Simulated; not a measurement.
Reactions of `O[Si](O)(O)[SeH]`.

Isolated molecules relaxed with PBE0-D4/def2-TZVP; ΔE leaves out vibrations. CBS: MP2 limit from def2 TZ/QZ plus the TZ coupled-cluster correction, frozen cores. This one scheme is used for every species, atoms too. Open shells (•) are unrestricted, without spin–orbit coupling. Spin–orbit coupling would lower the free atoms: a little for O, Si; clearly for Se. Elements past krypton have def2 core potentials. For Ga, In, Se outer-core shells are correlated without core-valence functions, so the limit isn't a true one: a few kJ/mol of doubt a bond, and 10 to 20 or more in all where bonds break to atoms. Scalar relativity is left out up to krypton. Each species was taken in one conformer, which may not be the lowest. Close contacts that the SMILES don't draw, and that count in the energies: Ga···O 2.20 Å in `O[Si](O)(O)[O][GaH2]`.

```
                                                         reaction  CCSD(T)/CBS(def2) (eV)
                     `O[Si](O)(O)[SeH]` → `[SeH]`• + `O[Si](O)O`•                       ?
   `O[Si](O)(O)[SeH]` + `C=CN=C` → `C=C/N=C\[SeH]` + `O[SiH](O)O`                    0.94
`O[Si](O)(O)[SeH]` + `[OH][GaH2]` → `O[Si](O)(O)[O][GaH2]` + H₂Se                   -0.85
     `O[Si](O)(O)[SeH]` + `[InH3]` → `[SeH][InH2]` + `O[SiH](O)O`                   -0.68
                 `O[Si](O)(O)[SeH]` + H₂S → `O[Si](O)(O)S` + H₂Se                    0.01
                 `O[Si](O)(O)[SeH]` + NH₃ → `N[Si](O)(O)O` + H₂Se                   -0.06
      `O[Si](O)(O)[SeH]` + `BSC=C` → `C=CS[Si](O)(O)O` + `B[SeH]`                    0.17
                 `O[Si](O)(O)[SeH]` + H–F → `O[Si](O)(O)F` + H₂Se                       ?
                     `O[Si](O)(O)[SeH]` → 4 H• + 3 O• + Se• + Si•                   35.80
 `O[Si](O)(O)[SeH]` + `CO[SiH3]` → `CO[SiH2][SeH]` + `O[SiH](O)O`                       ?
```

Q: Fill in the missing values. (An estimate is asked.)

A: Computed: `O[Si](O)(O)[SeH]` → `[SeH]`• + `O[Si](O)O`•: +3.97 eV; `O[Si](O)(O)[SeH]` + H–F → `O[Si](O)(O)F` + H₂Se: -0.96 eV; `O[Si](O)(O)[SeH]` + `CO[SiH3]` → `CO[SiH2][SeH]` + `O[SiH](O)O`: -0.03 eV.

Largest T1 diagnostic: 0.015, for `[OH][GaH2]`.

Wall-clock times of runs on species here (2 to 13 atoms): PBE0-D4/def2-TZVP relaxation (22 runs), 0.6 to 58 s each on 2 to 4 threads, plus one NVIDIA H100 GPU for 2 of the runs; PBE0-D4/def2-TZVP vibrational analysis (20 runs), 1.2 s to 3.1 min each on 2 to 4 threads, plus one NVIDIA H100 GPU for one of the runs. They ran on various AMD EPYC and Arm Neoverse processors (where recorded). Some hosts and some GPUs were shared, and the program was a development build.
